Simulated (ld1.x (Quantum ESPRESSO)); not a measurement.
## LDA (PZ) RRKJ dataset for Ag, scalar-relativistic all-electron reference.

```json
{
  "Element": "silver (Ag)",
  "Generator": "ld1.x (Quantum ESPRESSO) 7.5",
  "Type": "norm-conserving RRKJ (Kleinman–Bylander form)",
  "Functional": "LDA (PZ)",
  "Relativity": "scalar-relativistic",
  "Frozen core": "[Kr]",
  "Valence charge": "11",
  "Reference configuration": "4d10 5s1 5p0",
  "Partial waves": "5s (bound): rc 2.45 bohr; 5p (bound, empty): rc 2.90 bohr; 4d (bound): rc 2.00 bohr",
  "Local potential": "the d channel",
  "Core correction": "none",
  "rho0": "0.005"
}
```

All-electron outer shells of the reference configuration (LDA (PZ), scalar-relativistic, ld1.x):

```
shell  level (eV)  outermost node (bohr)  outermost maximum (bohr)
   4s      -95.08                   0.44                      0.82
   4p      -58.67                   0.44                      0.87
   4d       -7.66                   0.43                      1.04
   5s       -4.72                   1.11                      2.49
   5p       -0.85                   1.25                      3.67
```

Q: Does the generator finish with these settings?

A: Yes, a potential is produced and its reference levels are reproduced.

Q: Estimate the cutoffs (Ry, on a coarse ladder) from which the occupation-weighted sum of valence levels, in a spherical-Bessel basis at the reference potential, stays within 10 and 1 mRy of its value at 400 Ry.

A: 55 Ry and 80 Ry.

Q: What does a ghost test show?

A: Ghost states, extra bound levels that the all-electron valence spectrum of the same l lacks: s at -82.2 eV, p at -26.5 eV. A true bound ghost makes a file unfit for plane-wave use.

Q: Which valence shell sets the plane-wave cutoff?

A: 4d: its level needs 55 Ry to come within 1 mRy, against 25 Ry for 5s.

Its largest configuration-test error is -431 meV (4d7 5s0 5p0). 1 of 9 tests not solved or not reliable. Not counted: 4d9 5s1 5p1 (solver errors, printed error -2.6 eV).

Cost: the run behind this took 2.1 s of wall time on one thread (processor not recorded).
